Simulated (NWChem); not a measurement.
```tsv
	SMILES	formula	geometry optimised at
A	[Cr](=[S])(=[O])([SH])[SH]	CrH2S3O	PBE-D3(BJ)/def2-SVP
B	[CH3][Zn][NH2]	CH5NZn	PBE0/def2-SVP
C	[SiH3][Cd][I]	CdSiH3I	PBE0/def2-SVP
D	[S](C)[Be][Br]	CH3BeBrS	B3LYP/6-31G* (spherical d)
```

### Question
Rank by dipole moment, lowest first, as NWChem gives it at PBE/def2-SVP; def2 core potentials past Kr. Flexible species stand in one conformer each, which need not be the lowest.

### Answer
B (0.93 D), D (1.76 D), C (2.19 D), A (2.60 D)
